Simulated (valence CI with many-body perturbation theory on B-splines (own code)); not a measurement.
**Rg7+: electric-dipole lines**

Computed by relativistic CI+MBPT: four valence electrons over a frozen Dirac-Fock core [Rn] 5f14, radial functions for each j: 7 s, 7 p, 8 d, 6 f, 4 g, 1 h, with the one-electron correlation potential Σ1 (screened to all orders), the two-electron term Σ2, the three-electron term Σ3, Breit, model QED; selected single and double excitations, second order for the rest, scaled by the run's own slope (own B-spline code, finite nucleus).

No measured spectrum was set against this ion. As an estimate, terms of the open shell hold to 2 to 4 % of their energy, and close levels can change places; different configurations can be misplaced against each other by 1,000 to 8,000 cm⁻¹. The list stops below the first excitations out of the core. The start configuration was taken from a lighter ion of the sequence.

Lines 51 to 100 of 526 in falling wavelength, among levels below 287730 cm⁻¹, chosen from the strongest by gf and those to the six lowest levels. Wavelengths and rates use the calculated energies, so an error of 2000 cm⁻¹ moves a line at 113.7 nm by 2.3 % and its rate by three times that or more. Electric multipoles are in the length gauge, E1 and E2 with the static RPA response of the core. Weak lines are less certain than strong ones. Lines between different terms over intervals too small for the method are left out, as are lines whose strength nearly cancels. Where a level lies close to another of its J and parity, the split of strength between their lines is uncertain. The highest levels of a list are the least certain.

Levels are named by their leading jj configuration (3d3/2^4 stands for four electrons in 3d with j = 3/2), which in mixed levels can hold well under half, so a name can repeat and another be missing. Letters in brackets count levels of one name in rising energy.

```csv
λ vac (nm),Upper,Lower,A (s⁻¹),S (a.u.) with core polarisation,S without
113.7,(6d3/2 6d5/2^2 7p1/2) J=4 [c],(6d3/2 6d5/2^2 7s) J=3 [d],3.90e+08,2.55e+00,3.50e+00
112.9,(6d3/2 6d5/2^2 7p1/2) J=3 [c],(6d3/2 6d5/2^2 7s) J=2 [c],5.42e+07,2.70e-01,3.73e-01
112.7,(6d3/2 6d5/2^2 7p1/2) J=1 [b],(6d3/2 6d5/2^2 7s) J=0,1.09e+08,2.30e-01,3.15e-01
112.5,(6d3/2^2 7s 7p1/2) J=2,(6d3/2 6d5/2^2 7s) J=2 [d],3.41e+07,1.20e-01,1.67e-01
112.4,(6d3/2^2 6d5/2 7p1/2) J=3 [a],(6d3/2^2 6d5/2 7s) J=4 [a],4.70e+07,2.31e-01,3.23e-01
112.0,(6d3/2^2 6d5/2 7p1/2) J=3 [c],(6d3/2^2 6d5/2 7s) J=2 [c],3.69e+08,1.79e+00,2.46e+00
112.0,(6d3/2^2 6d5/2 7p1/2) J=2 [b],(6d3/2^2 6d5/2 7s) J=3 [b],2.97e+07,1.03e-01,1.41e-01
111.5,(6d3/2 6d5/2^2 7p1/2) J=2 [b],(6d3/2 6d5/2^2 7s) J=3 [c],2.78e+07,9.52e-02,1.32e-01
111.2,(6d3/2^2 6d5/2 7p1/2) J=2 [a],(6d3/2^2 6d5/2 7s) J=1 [a],8.27e+07,2.80e-01,3.90e-01
111.0,(6d3/2 6d5/2^2 7p1/2) J=5 [a],(6d3/2 6d5/2^2 7s) J=4 [b],4.44e+08,3.30e+00,4.54e+00
110.8,(6d3/2 6d5/2^2 7p1/2) J=3 [d],(6d3/2 6d5/2^2 7s) J=3 [d],1.26e+08,5.91e-01,8.16e-01
110.5,(6d3/2 6d5/2^2 7p1/2) J=2 [c],(6d3/2 6d5/2^2 7s) J=2 [c],1.88e+08,6.25e-01,8.63e-01
110.4,(6d3/2^3 7p1/2) J=2,(6d3/2 6d5/2^3) J=1 [a],9.46e+07,3.14e-01,4.34e-01
110.1,(6d3/2 6d5/2^2 7p1/2) J=4 [b],(6d3/2 6d5/2^2 7s) J=3 [b],1.52e+07,9.01e-02,1.22e-01
109.9,(6d3/2 6d5/2^2 7p1/2) J=5 [a],(6d3/2 6d5/2^2 7s) J=6,5.92e+07,4.26e-01,5.96e-01
109.7,(6d3/2 6d5/2^2 7p1/2) J=4 [a],(6d3/2 6d5/2^2 7s) J=3 [a],3.48e+08,2.04e+00,2.81e+00
109.6,(6d3/2^2 6d5/2 7p1/2) J=3 [c],(6d3/2 6d5/2^2 7s) J=4 [a],1.78e+07,8.09e-02,1.12e-01
109.2,(6d3/2 6d5/2^2 7p1/2) J=3 [a],(6d3/2 6d5/2^2 7s) J=3 [a],2.48e+08,1.11e+00,1.54e+00
109.1,(6d3/2^2 6d5/2 7p1/2) J=1 [b],(6d3/2^2 6d5/2 7s) J=0,1.86e+08,3.57e-01,4.89e-01
109.0,(6d3/2 6d5/2^2 7p1/2) J=6,(6d3/2 6d5/2^2 7s) J=5 [b],5.61e+08,4.67e+00,6.43e+00
109.0,(6d3/2^2 6d5/2 7p1/2) J=4 [a],(6d5/2^4) J=4,9.04e+06,5.20e-02,7.18e-02
108.8,(6d3/2 6d5/2^2 7p1/2) J=3 [b],(6d3/2 6d5/2^2 7s) J=4 [c],1.33e+08,5.94e-01,8.26e-01
108.7,(6d3/2 6d5/2^2 7p1/2) J=3 [b],(6d3/2 6d5/2^2 7s) J=2 [b],3.79e+07,1.68e-01,2.32e-01
108.7,(6d3/2^3 7p3/2) J=3,(6d3/2 6d5/2^2 7s) J=3 [d],1.23e+08,5.47e-01,7.54e-01
108.4,(6d3/2^2 6d5/2 7p1/2) J=3 [b],(6d3/2^2 6d5/2 7s) J=4 [b],1.30e+08,5.71e-01,7.88e-01
107.9,(6d3/2 6d5/2^2 7p1/2) J=4 [b],(6d3/2 6d5/2^2 7s) J=4 [b],2.77e+08,1.55e+00,2.13e+00
107.7,(6d3/2^2 6d5/2 7p1/2) J=4 [a],(6d3/2^2 6d5/2 7s) J=5,1.24e+08,6.87e-01,9.54e-01
107.5,(6d3/2^2 6d5/2 7p1/2) J=2 [b],(6d3/2^2 6d5/2 7s) J=2 [b],2.90e+08,8.90e-01,1.22e+00
107.1,(6d3/2^2 6d5/2 7p1/2) J=3 [b],(6d3/2^2 6d5/2 7s) J=3 [b],2.77e+08,1.17e+00,1.61e+00
107.1,(6d3/2 6d5/2^2 7p1/2) J=3 [c],(6d3/2 6d5/2^2 7s) J=2 [b],4.18e+08,1.77e+00,2.44e+00
106.5,(6d3/2^2 6d5/2 7p1/2) J=1 [b],(6d3/2^2 6d5/2 7s) J=1 [b],3.13e+08,5.59e-01,7.67e-01
106.5,(6d3/2 6d5/2^2 7p1/2) J=3 [d],(6d3/2 6d5/2^2 7s) J=2 [c],3.55e+07,1.48e-01,2.04e-01
106.4,(6d3/2 6d5/2^2 7p1/2) J=1 [b],(6d3/2 6d5/2^2 7s) J=1 [b],2.14e+08,3.82e-01,5.24e-01
106.2,(6d3/2^2 6d5/2 7p1/2) J=1 [a],(6d3/2^2 6d5/2 7s) J=1 [a],3.73e+08,6.62e-01,9.21e-01
106.0,(6d3/2^2 6d5/2 7p1/2) J=2 [a],(6d3/2^2 6d5/2 7s) J=2 [a],3.61e+08,1.06e+00,1.47e+00
105.9,(6d3/2^2 6d5/2 7p1/2) J=3 [a],(6d3/2^2 6d5/2 7s) J=2 [a],2.62e+08,1.07e+00,1.49e+00
105.8,(6d3/2^2 6d5/2 7p1/2) J=5,(6d3/2^2 6d5/2 7s) J=5,5.23e+08,3.37e+00,4.66e+00
105.8,(6d3/2 6d5/2^2 7p1/2) J=2 [b],(6d3/2 6d5/2^2 7s) J=3 [b],6.57e+08,1.92e+00,2.67e+00
105.7,(6d3/2 6d5/2^2 7p1/2) J=3 [b],(6d3/2 6d5/2^2 7s) J=3 [c],3.23e+08,1.32e+00,1.83e+00
105.0,(6d3/2 6d5/2^2 7p1/2) J=5 [b],(6d3/2 6d5/2^2 7s) J=5 [b],4.24e+08,2.66e+00,3.68e+00
105.0,(6d3/2 6d5/2^2 7p1/2) J=0,(6d3/2 6d5/2^2 7s) J=1 [a],1.02e+09,5.82e-01,8.06e-01
105.0,(6d3/2 6d5/2^2 7p1/2) J=1 [a],(6d3/2 6d5/2^2 7s) J=2 [a],4.71e+08,8.08e-01,1.12e+00
105.0,(6d3/2^3 7p1/2) J=2,(6d3/2^2 6d5/2^2) J=2 [d],7.92e+07,2.26e-01,3.13e-01
104.5,(6d3/2^3 7p3/2) J=3,(6d3/2 6d5/2^2 7s) J=2 [c],5.99e+07,2.36e-01,3.26e-01
104.5,(6d3/2^3 7p1/2) J=2,(6d3/2^3 7s) J=1,5.89e+08,1.66e+00,2.30e+00
104.5,(6d3/2^2 6d5/2 7p1/2) J=4 [b],(6d3/2^2 6d5/2 7s) J=4 [b],3.70e+08,1.87e+00,2.57e+00
104.4,(6d3/2 6d5/2^2 7p1/2) J=2 [a],(6d3/2 6d5/2^2 7s) J=2 [a],4.56e+08,1.28e+00,1.78e+00
104.3,(6d3/2^3 7p1/2) J=1,(6d3/2^3 7s) J=2,7.60e+08,1.28e+00,1.76e+00
104.3,(6d3/2 6d5/2^2 7p1/2) J=1 [a],(6d3/2 6d5/2^2 7s) J=1 [a],4.80e+08,8.05e-01,1.12e+00
104.2,(6d3/2 6d5/2^2 7p1/2) J=3 [c],(6d3/2 6d5/2^2 7s) J=3 [c],1.24e+08,4.86e-01,6.69e-01
```

Timing: the run behind this took 4.1 min on one thread of Arm Neoverse V1. The host was shared with other jobs.
